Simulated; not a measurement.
Species: Bk LVIII. Configuration: [Kr] 4d4.

Calculated with a radial shooting solver on a logarithmic mesh with Libxc functionals: scalar-relativistic Kohn-Sham, BLYP, spin-polarised, spherical densities, finite nucleus; open shells are filled with parallel spins first (spin-orbit coupling, left out, can overturn this in heavy ions); Fermi nuclear charge, rms radius 5.82 fm (estimated from 0.836 A^(1/3) + 0.57 fm).

Energy parts (eV):
total: -803350.12
kinetic: 979476.15
electron-nucleus: -1921495.21
Hartree: 149307.57
exchange-correlation: -10638.63

Orbitals (lengths in bohr, moments of r in powers of bohr; r(max) is where P^2 peaks):
orbital  occ.  eigenvalue (eV)    r(max)
1s up       1        -135239.7  0.007360
1s down     1        -135239.6  0.007360
2s up       1        -28376.28   0.04443
2s down     1        -28369.74   0.04443
2p up       3        -23710.58   0.03856
2p down     3        -23704.84   0.03855
3s up       1        -9539.245    0.1256
3s down     1        -9535.810    0.1256
3p up       3        -8248.810    0.1294
3p down     3        -8244.989    0.1294
3d up       5        -7247.843    0.1057
3d down     5        -7242.160    0.1058
4s up       1        -4427.911    0.2677
4s down     1        -4411.383    0.2676
4p up       3        -3957.754    0.2836
4p down     3        -3941.473    0.2835
4d up       4        -3560.121    0.2786
4d down     0        -3543.785    0.2786

The highest occupied level is 4d up at -3560.1 eV. For comparison, the ionisation energy in NIST's Atomic Spectra Database is 3630 eV (theoretical). In exact Kohn-Sham theory the highest level is minus the ionisation energy, but local and semilocal functionals leave it too shallow, through self-interaction and a potential that decays too fast; potentials with the right tail come closer. Summed over all electrons, <r^2> = 1.491 bohr^2, which gives a Langevin (diamagnetic) susceptibility term of -1.18 x 10^-6 cm^3/mol. The electron density at the nucleus is 1.055e+07 e/bohr^3 (large components only). The spin density at the nucleus is -218.9 e/bohr^3 (1s -21.1, 2s -197.5, 3s 8.3, 4s -8.7). Spin moment in Bohr magnetons: 4.

The run behind this needed 0.2 s (wall time) on one thread (processor not recorded).
